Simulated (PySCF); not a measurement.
All of these have the formula C5H7N3. Method used: TDDFT PBE0/def2-SVPD, vertical, gas phase, core orbitals frozen in the response (PySCF 2.14.0, density-fitted response routines). Geometries: GFN2-xTB; one conformer of each isolated species. Triplets are in the Tamm–Dancoff approximation.

**Question.** Rank by computed LUMO energy, highest first.
A. `C(/C=N/[H])n1ccnc1`
B. `C=Cn1cnnc1C`
C. `C=CCN1C=CN=N1`
D. `C=Cn1ncnc1C`
E. `CCc1nnncc1`

**Answer.** C (-0.47 eV), A (-0.78 eV), D (-1.02 eV), B (-1.19 eV), E (-1.78 eV).

```json
{"SMILES": "C=CCn1ccnn1", "LUMO (eV)": "-0.47", "f (S1)": "0.004", "S1 (eV)": "5.67", "T1 (eV)": "4.48", "gap (eV)": "7.07", "α (au)": "77.7", "S1 mainly": "H→L+1 (55%)"}
{"SMILES": "[H]/N=C/Cn1ccnc1", "LUMO (eV)": "-0.78", "f (S1)": "0.020", "S1 (eV)": "4.99", "T1 (eV)": "4.27", "gap (eV)": "6.00", "α (au)": "77.4", "S1 mainly": "H→L (74%)"}
{"SMILES": "C=Cn1ncnc1C", "LUMO (eV)": "-1.02", "f (S1)": "0.003", "S1 (eV)": "5.46", "T1 (eV)": "3.66", "gap (eV)": "6.12", "α (au)": "80.2", "S1 mainly": "H-2→L (97%)"}
{"SMILES": "C=Cn1cnnc1C", "LUMO (eV)": "-1.19", "f (S1)": "0.000", "S1 (eV)": "4.76", "T1 (eV)": "3.84", "gap (eV)": "6.08", "α (au)": "79.2", "S1 mainly": "H→L (97%)"}
{"SMILES": "CCc1ccnnn1", "LUMO (eV)": "-1.78", "f (S1)": "0.004", "S1 (eV)": "3.41", "T1 (eV)": "2.47", "gap (eV)": "5.13", "α (au)": "76.3", "S1 mainly": "H→L (100%)"}
```

H and L stand for HOMO and LUMO.

- `C=CCn1ccnn1`: Löwdin shares by element: HOMO nitrogen 83%, carbon 10% or more; LUMO carbon 59% or more, hydrogen 11% or more (atoms not listed hold the other 30%).
- `[H]/N=C/Cn1ccnc1`: Löwdin shares by element: HOMO carbon 73% or more, nitrogen 10% or more (atoms not listed hold the other 17%); LUMO carbon 44% or more, nitrogen 36% or more, hydrogen 5% or more.
- `C=Cn1ncnc1C`: Löwdin shares by element: HOMO carbon 54% or more, nitrogen 19% or more (atoms not listed hold the other 27%); LUMO carbon 52% or more, nitrogen 10% or more (atoms not listed hold the other 38%).
- `C=Cn1cnnc1C`: Löwdin shares by element: HOMO nitrogen 80% or more, carbon 16% or more; LUMO carbon 55% or more, nitrogen 8% or more (atoms not listed hold the other 37%).
- `CCc1ccnnn1`: Löwdin shares by element: HOMO nitrogen 86%, carbon 5% or more; LUMO nitrogen 52%, carbon 23% or more (atoms not listed hold the other 25%).

Time and hardware: 5 timed runs behind this (TDDFT PBE0/def2-SVPD; inputs of 15 atoms) needed 24 to 86 s of wall time each (median 70 s), on one thread of various Arm Neoverse and Intel Xeon processors (where recorded). Some hosts were shared, so the times are rough.
